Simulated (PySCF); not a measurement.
H4OSi, SMILES [SiH3]O. Atoms are numbered in the order given.

```xyz
6

Si    -0.0090     0.5330     0.0000
O      0.1123    -1.1153     0.0000
H     -0.7277     1.0286     1.2003
H     -0.7277     1.0286    -1.2003
H      1.3776     1.0383     0.0000
H     -0.6945    -1.6354     0.0000
```
Charge 0, spin multiplicity 1.

The structure is a stationary point at B3LYP-D3(BJ)/def2-TZVP.

These are CAM-B3LYP/def2-TZVPD (PySCF) values and carry that method's errors.

ESP charges are fitted to the potential on shells at 1.4 to 2.0 van der Waals radii. Atomic charges (e):

```
atom  meta-Löwdin  ESP fit    IAO
----  -----------  -------  -----
Si1          0.79     0.51   0.92
O2          -0.76    -0.63  -0.81
H3          -0.13    -0.12  -0.17
H4          -0.13    -0.12  -0.17
H5          -0.11    -0.06  -0.14
H6           0.35     0.42   0.37
```
